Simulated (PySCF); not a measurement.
Here is a job for PySCF.
```python
from pyscf import gto, scf, dft

mol = gto.M(
    atom='''
Te   -0.01170558    0.01195986    0.61430806
Cl    1.11463884    1.32379797   -0.94476070
Cl   -1.07883353   -1.36038108   -0.93429926
''',
    basis='def2-svp',
    ecp={'Te': 'def2-svp'},
    verbose=4,
)

mf = dft.RKS(mol)
mf.xc = 'blyp'
mf.kernel()
```

Estimate the nuclear repulsion energy that PySCF with BLYP/def2-SVP returns for this input.

229.5910 Eh

What HOMO-LUMO gap does BLYP/def2-SVP give?

1.85 eV

Give the dipole moment at the level BLYP/def2-SVP.

1.95 D

What HOMO energy does BLYP/def2-SVP give?

-5.04 eV

What is the computed total energy (BLYP/def2-SVP)?

-1188.0896 Eh

What is the computed number of basis functions (BLYP/def2-SVP)?

62
